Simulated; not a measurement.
Gas-phase electronic energies from the program, PBE0-D4/def2-TZVP geometries. CBS: MP2 limit from def2 TZ/QZ plus the TZ coupled-cluster correction, frozen cores. DFT in def2-TZVPP. B3LYP here is the variant with VWN-RPA as its local correlation; programs differ in this. def2 core potentials past Kr. For In outer-core shells are correlated without core-valence functions, which leaves a few kJ/mol of doubt a bond. One conformer a species, not always the lowest.

Reaction (formal exchange of groups at the In–S bond): `C[CH2][In]([F])[SH]` + `CCCCCC` → `C[CH2][In]([F])[CH2]C` + `CCCCS`

Q: Is it downhill or uphill in electronic energy at CCSD(T)/CBS, and by how much? (Best estimate.)

A: the program gave: Uphill: ΔE = +1.23 eV.

Q: What do these levels give: B3LYP-D4, ωB97X-V, ωB97M-V, SCS-MP2/def2-TZVPP, CCSD/def2-TZVPP, SCS-MP2/def2-QZVPP? (An estimate is asked.)

A: the program gave: B3LYP-D4 1.24, ωB97X-V 1.25, ωB97M-V 1.26, SCS-MP2/def2-TZVPP 1.23, CCSD/def2-TZVPP 1.26, SCS-MP2/def2-QZVPP 1.22 eV.

Largest T1 diagnostic among the species: 0.014.

From PBE to PBE0 (25 % exact exchange), in def2-TZVPP and without D4, ΔE moves by +0.07 eV. The D4 term adds +0.06 eV with B3LYP and +0.04 eV with PBE0; it sums over pairs of atoms, weighted by their polarisabilities, and B3LYP, whose exchange is more repulsive, gets the larger term. In def2-TZVPP, CCSD(T) changes the Hartree–Fock value by −0.13 eV (the triples alone add −0.01 eV) and MP2 changes it by −0.13 eV.

Wall-clock times of runs on species here (11 to 20 atoms): PBE0-D4/def2-TZVPP single point (4 runs), 4 to 7 s each on 2 to 4 threads, plus one NVIDIA H100 GPU for 2 of the runs; CCSD(T)/def2-TZVPP single point (4 runs), 13 s to 18 min each on 2 to 4 threads, plus one NVIDIA H100 GPU for 2 of the runs. They ran on AMD EPYC 7R13 or Arm Neoverse V1 (where recorded). Some hosts and some GPUs were shared with other jobs. The program was a development build.
